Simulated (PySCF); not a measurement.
Intended: Br₃FSi (SMILES F[Si](Br)(Br)Br), singlet, geometry from GFN2-xTB, CASSCF(4,5)/STO-3G (PySCF).

PySCF was given this input:
```python
from pyscf import gto, scf, mcscf
import numpy

mol = gto.Mole()
mol.atom = '''
    F     0.008938    0.004065    2.001173
    Si    0.001836    0.000835    0.411167
    Br    1.973029   -0.691728   -0.233764
    Br   -0.389396    2.054751   -0.228791
    Br   -1.586667   -1.364403   -0.216499
'''
mol.basis = 'sto-3g'
mol.charge = 0
mol.spin = 0
mol.verbose = 4
mol.build()

mf = scf.RHF(mol)
mf.kernel()
mc = mcscf.CASSCF(mf, 5, 5)
mc.fix_spin_(ss=0.0)
mc.kernel()
occ = numpy.linalg.eigvalsh(mc.fcisolver.make_rdm1(mc.ci, mc.ncas, mc.nelecas))[::-1]
ss = mc.fcisolver.spin_square(mc.ci, mc.ncas, mc.nelecas)[0]
print('natural occupations', occ.round(4), ' <S^2>', round(ss, 4))
```

It wrote (shortened):

```
ecp = {}

******** <class 'pyscf.scf.hf.RHF'> ********
method = RHF
initial guess = minao
damping factor = 0
level_shift factor = 0
DIIS = <class 'pyscf.scf.diis.CDIIS'>
diis_start_cycle = 1
diis_space = 8
diis_damp = 0
SCF conv_tol = 1e-09
SCF conv_tol_grad = None
SCF max_cycles = 50
direct_scf = True
direct_scf_tol = 1e-13
Set gradient conv threshold to 3.16228e-05
Initial guess from minao.
init E= -8006.71855803837
  HOMO = -0.781748163174456  LUMO = -0.293910451575818  gap/eV = 13.27474
cycle= 1 E= -8017.65730080879  delta_E= -10.9  |g|= 0.574  |ddm|= 2.84
  HOMO = -0.343682562932661  LUMO = 0.131238863584591  gap/eV = 12.92327
cycle= 2 E= -8017.80292421123  delta_E= -0.146  |g|= 0.156  |ddm|= 1.41
  HOMO = -0.341309778072483  LUMO = 0.217170695664696  gap/eV = 15.19703
cycle= 3 E= -8017.81242977563  delta_E= -0.00951  |g|= 0.0209  |ddm|= 0.295
  HOMO = -0.343413798586115  LUMO = 0.221447467211208  gap/eV = 15.37066
cycle= 4 E= -8017.81280680453  delta_E= -0.000377  |g|= 0.00453  |ddm|= 0.0696
  HOMO = -0.343207417333001  LUMO = 0.221463643162969  gap/eV = 15.36548
cycle= 5 E= -8017.81282606872  delta_E= -1.93e-05  |g|= 0.000858  |ddm|= 0.0173
  HOMO = -0.343234518658585  LUMO = 0.221566481975325  gap/eV = 15.36902
cycle= 6 E= -8017.81282665885  delta_E= -5.9e-07  |g|= 0.000182  |ddm|= 0.00267
  HOMO = -0.3432082883947  LUMO = 0.221566541435668  gap/eV = 15.36831
cycle= 7 E= -8017.81282668823  delta_E= -2.94e-08  |g|= 2.51e-05  |ddm|= 0.000667
  HOMO = -0.343208622169534  LUMO = 0.221560726181942  gap/eV = 15.36816
cycle= 8 E= -8017.81282668883  delta_E= -5.97e-10  |g|= 2.03e-06  |ddm|= 0.00011
  HOMO = -0.343208554486849  LUMO = 0.221561336205828  gap/eV = 15.36817
Extra cycle  E= -8017.81282668883  delta_E= -3.64e-12  |g|= 7.42e-07  |ddm|= 6.7e-06
converged SCF energy = -8017.81282668883
Traceback (most recent call last):
  File "input.py", line 22, in <module>
  File "site-packages/pyscf/mcscf/mc1step.py", line 870, in kernel
  File "site-packages/pyscf/mcscf/casci.py", line 875, in check_sanity
  File "site-packages/pyscf/mcscf/casci.py", line 825, in ncore
AssertionError
```

Q: Find the mistake and give the fix.

A: The active electrons leave an odd number for the core. The run stops with an error: `AssertionError`. Mend: 4 active electrons.
```diff
 mf.kernel()
-mc = mcscf.CASSCF(mf, 5, 5)
+mc = mcscf.CASSCF(mf, 5, 4)
 mc.fix_spin_(ss=0.0)
```
The mended run converges to -8017.83279 Eh.
